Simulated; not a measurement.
Q: Th51+, 39 electrons, occupied as [Kr] 4d3. All-electron calculation, Dirac Kohn-Sham, BLYP, spin-unpolarised, spherical densities, finite nucleus; open shells fill j = l - 1/2 first; Fermi nuclear charge, rms radius 5.7848 fm. Program: a radial shooting solver on a logarithmic mesh with Libxc functionals.

Spin-orbit splittings of the eigenvalues, e(l+1/2) - e(l-1/2), with zeta = 2 splitting/(2l+1) and mean radii in bohr:

| shell | occ. | splitting (eV) | zeta (eV) | <r> j=l-1/2 | <r> j=l+1/2 |
|---|---|---|---|---|---|
| 2p | 6 | 3437 | 2291 | 0.04743 | 0.05736 |
| 3p | 6 | ? | ? | 0.1413 | 0.1584 |
| 3d | 10 | 167.5 | 67.01 | 0.1365 | 0.1416 |
| 4p | 6 | 264.1 | 176.0 | 0.2994 | 0.3247 |
| 4d | 3 | 54.59 | 21.84 | 0.3116 | 0.3185 |
| 5p | 0 | 112.9 | 75.24 | 0.5251 | 0.5599 |

Estimate the 3p splitting.

A: 809.2 eV (zeta = 539.4 eV).

Time and hardware: the run behind this took 0.11 s on one thread (processor not recorded).
